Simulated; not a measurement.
One composition, many first guesses: H6S2Si2, drawn as S[SiH2][SiH2]S. Multiplicity 1 throughout.

Start A:

```xyz
10

S      1.0078     0.8970    -2.1535
Si    -0.6070    -0.0679    -1.1205
Si     0.0899    -0.7196     0.8982
S      0.7360     0.9954     2.0149
H      0.2845     2.0986    -2.2685
H     -1.0458    -1.2436    -1.8866
H     -1.7277     0.8721    -0.9718
H      1.2110    -1.6591     0.7486
H     -1.0164    -1.3790     1.6075
H      1.0677     0.2060     3.1317
```
Charge 0, spin multiplicity 1.

Method: B3LYP (VWN5)/def2-TZVP, restricted.

```
                                                                                      start                                                                                           first stationary point  final structure  point group; torsions S1-Si2-Si3-S4, H5-S1-Si2-Si3, Si2-Si3-S4-H10 (°)  ΔE (kcal/mol)
-  ----------------------------------------------------------------------------------------  ---------------------------------------------------------------------------------------------------------------  ---------------  ----------------------------------------------------------------------  -------------
A  torsions set: S1-Si2-Si3-S4 = 60 deg, H5-S1-Si2-Si3 = -120 deg, Si2-Si3-S4-H10 = 180 deg                                                                                                          minimum       same bonds                                                       C1; 65, -51, -166            0.7
B   torsions set: S1-Si2-Si3-S4 = 180 deg, H5-S1-Si2-Si3 = 180 deg, Si2-Si3-S4-H10 = 60 deg                                                                                                          minimum       same bonds                                                      C1; -173, -176, 60            0.7
C   torsions set: S1-Si2-Si3-S4 = 120 deg, H5-S1-Si2-Si3 = 60 deg, Si2-Si3-S4-H10 = -60 deg  first-order saddle (C1; mode on H; against the end: another conformation, S–Si–Si–S torsions 119° against 180°)       same bonds                                                       Ci; -180, 61, -61            0.1
D    torsions set: S1-Si2-Si3-S4 = 120 deg, H5-S1-Si2-Si3 = -60 deg, Si2-Si3-S4-H10 = 0 deg                                                                                                          minimum       same bonds                                                         C1; 56, -46, 63            0.0
E  torsions set: S1-Si2-Si3-S4 = -60 deg, H5-S1-Si2-Si3 = -60 deg, Si2-Si3-S4-H10 = -60 deg                                                                                                          minimum       same bonds                                                       C2; -64, -58, -58            0.8
F                                                       force-field geometry of the drawing                                                                                                          minimum       same bonds                                                        C1; -56, 46, -63            0.0
```

A symmetric start tends to keep its symmetry and may stop on a saddle point; such points were followed down their imaginary modes. ΔE is the electronic energy of the final structure above the lowest one found. Bonds are judged by distance (1.2 times the sum of covalent radii, 1.32 for bridging hydrogen, 1.5 where pieces are held stiffly; atoms across a flat four-ring of two O, N, S or halogen bridges, and doubly bridged s-block atoms, are not joined). These are local relaxations, not a global search.
